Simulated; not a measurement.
`[CH3][AlH][CH2][TeH]` + `BSC` → `CSB[TeH]` + `[CH3][AlH][CH3]`  (formal exchange of groups at a Te–C bond)

Isolated molecules relaxed with PBE0-D4/def2-TZVP; ΔE leaves out vibrations. CCSD(T)/CBS is the MP2 limit (def2-TZVPP, def2-QZVPP) plus CCSD(T) − MP2 in def2-TZVPP, frozen cores. Functionals use def2-TZVPP. def2 core potentials past Kr. For Te outer-core shells are correlated without core-valence functions, which leaves a few kJ/mol of doubt a bond. One conformer a species, not always the lowest. Close contacts that the SMILES don't draw, and that count in the energies: Te···Al 2.86 Å in `[CH3][AlH][CH2][TeH]`.

`[CH3][AlH][CH2][TeH]`:

```xyz
11

C     1.504   -0.411    0.895
Al    0.479    0.711   -0.336
C    -1.048   -0.032   -1.308
Te   -2.301    0.678    0.349
H     1.741    0.117    1.822
H     0.975   -1.331    1.157
H     2.458   -0.701    0.441
H     0.873    2.204   -0.711
H    -1.255   -1.093   -1.424
H    -1.429    0.514   -2.172
H    -1.998   -0.655    1.287
```

`BSC`:

```xyz
8

B    -1.352   -0.622    0.548
S    -0.139    0.573    0.950
C     1.069    0.518   -0.395
H    -1.272   -1.273   -0.450
H    -2.248   -0.736    1.327
H     2.046    0.263    0.014
H     1.125    1.502   -0.862
H     0.771   -0.225   -1.132
```

`CSB[TeH]`:

Cartesian coordinates in Å:
```
C 0.808 0.478 -1.438
S -0.171 -0.718 -0.493
B -0.389 0.065 1.072
Te -1.477 -0.850 2.659
H 0.265 1.416 -1.542
H 1.767 0.651 -0.954
H 0.976 0.048 -2.425
H 0.068 1.143 1.301
H -1.847 -2.232 1.819
```

`[CH3][AlH][CH3]`:

Cartesian coordinates in Å:
```
C 1.010 1.347 0.386
Al 0.205 -0.426 0.551
C -1.118 -1.062 -0.739
H 1.457 1.486 -0.604
H 1.781 1.545 1.135
H 0.244 2.125 0.485
H 0.610 -1.383 1.761
H -1.294 -0.364 -1.561
H -0.816 -2.023 -1.170
H -2.079 -1.244 -0.244
```

```csv
level,ΔE (kJ/mol),difference from CCSD(T)/CBS
PBE0-D4,-68.8,-6.5
ωB97M-V,-65.6,-3.3
B2PLYP,-69.7,-7.4
PBE,-69.2,-6.9
r2SCAN,-69.1,-6.8
PBE0,-70.9,-8.6
SCS-MP2/def2-TZVPP,-66.0,-3.7
CCSD/def2-TZVPP,-67.1,-4.8
HF/CBS(def2),-73.6,-11.3
MP2/CBS(def2),-65.6,-3.3
CCSD(T)/CBS,-62.3,0
```

Largest T1 diagnostic among the species: 0.014.

In def2-TZVPP, CCSD(T) changes the Hartree–Fock value by +9.2 kJ/mol (the triples alone add +2.2 kJ/mol) and MP2 changes it by +5.9 kJ/mol. The D4 term adds +3.8 kJ/mol with B3LYP and +2.1 kJ/mol with PBE0; it sums over pairs of atoms, weighted by their polarisabilities, and B3LYP, whose exchange is more repulsive, gets the larger term.

B3LYP here is the variant with VWN-RPA as its local correlation; programs differ in this.

CCSD(T)/CBS has its own doubt, a few kJ/mol and more with outer-core shells, so smaller differences from it don't rank the levels.

Wall-clock times of runs on species here (8 to 11 atoms): PBE0-D4/def2-TZVPP single point (4 runs), 1.4 to 3.4 s each; B97M-V/def2-TZVPP single point (3 runs), 3.2 to 9.5 s each; wB97M-V/def2-TZVPP single point (4 runs), 4.4 to 14 s each; PBE0-D4/def2-TZVP relaxation (4 runs), 11 to 32 s each; CCSD(T)/def2-TZVPP single point (4 runs), 17 s to 3.5 min each; PBE0-D4/def2-TZVP vibrational analysis (3 runs), 47 to 90 s each. They ran on 2 to 4 threads of Arm Neoverse V1 or Intel Xeon 6975P-C (where recorded). Some hosts were shared, so the times are rough. The program was a development build.
